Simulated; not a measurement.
Reactions of C₄H₆BNO₂ (`OB(O)c1ccc[nH]1`).

Gas-phase electronic energies from the program, PBE0-D4/def2-TZVP geometries. CCSD(T)/CBS adds triple-zeta CCSD(T) − MP2 to the extrapolated MP2 energy (def2 sets, frozen cores). This one scheme is used for every species, atoms too. DFT in def2-TZVPP. B3LYP here is the variant with VWN-RPA as its local correlation; programs differ in this. No spin–orbit coupling; open shells (•) take unrestricted orbitals. Spin–orbit coupling would lower the free atoms: a little for B, C, O. Elements past krypton have def2 core potentials. For Te outer-core shells are correlated without core-valence functions, so the limit isn't a true one: a few kJ/mol of doubt a bond, and 10 to 20 or more in all where bonds break to atoms. Each species was taken in one conformer, which may not be the lowest.

```tsv
reaction	CCSD(T)/CBS(def2) (kJ/mol)
`OB(O)c1ccc[nH]1` + `C[SiH2]O` → `C[SiH2]OB(O)O` + `c1cc[nH]c1`	-89
`OB(O)c1ccc[nH]1` + H₂ → `c1cc[nH]c1` + `OBO`	19
`OB(O)c1ccc[nH]1` + H–F → `Fc1ccc[nH]1` + `OBO`	?
`OB(O)c1ccc[nH]1` + `OB(O)O` → `OB(O)OB(O)O` + `c1cc[nH]c1`	-72
`OB(O)c1ccc[nH]1` + `FC(F)(F)[TeH]` → `OB(O)[Te]C(F)(F)F` + `c1cc[nH]c1`	-9
`OB(O)c1ccc[nH]1` + `CC(C)[TeH]` → `CC(C)[Te]B(O)O` + `c1cc[nH]c1`	-2
`OB(O)c1ccc[nH]1` + `CC[TeH]` → `CC[Te]B(O)O` + `c1cc[nH]c1`	?
`OB(O)c1ccc[nH]1` + `CF` → `OB(O)CF` + `c1cc[nH]c1`	?
`OB(O)c1ccc[nH]1` → B• + 4 C• + 6 H• + N• + 2 O•	6488
```

(1) Fill in the missing values. (Best estimate.)

Largest T1 diagnostic: 0.014, for B•.

## Answers

(1) The calculation gave: `OB(O)c1ccc[nH]1` + H–F → `Fc1ccc[nH]1` + `OBO`: +136.1 kJ/mol; `OB(O)c1ccc[nH]1` + `CC[TeH]` → `CC[Te]B(O)O` + `c1cc[nH]c1`: -0.6 kJ/mol; `OB(O)c1ccc[nH]1` + `CF` → `OB(O)CF` + `c1cc[nH]c1`: +59.6 kJ/mol.

Wall times of runs on species here (2 to 16 atoms): PBE0-D4/def2-TZVPP single point (18 runs), 0.05 to 6.5 s each on 2 to 4 threads, plus one NVIDIA H100 GPU for 5 of the runs; PBE0-D4/def2-TZVP vibrational analysis (12 runs), 0.15 s to 3.9 min each on 2 to 4 threads, plus one NVIDIA H100 GPU for one of the runs. They ran on various AMD EPYC and Arm Neoverse processors (where recorded). Some hosts and some GPUs were shared, and the program was a development build.
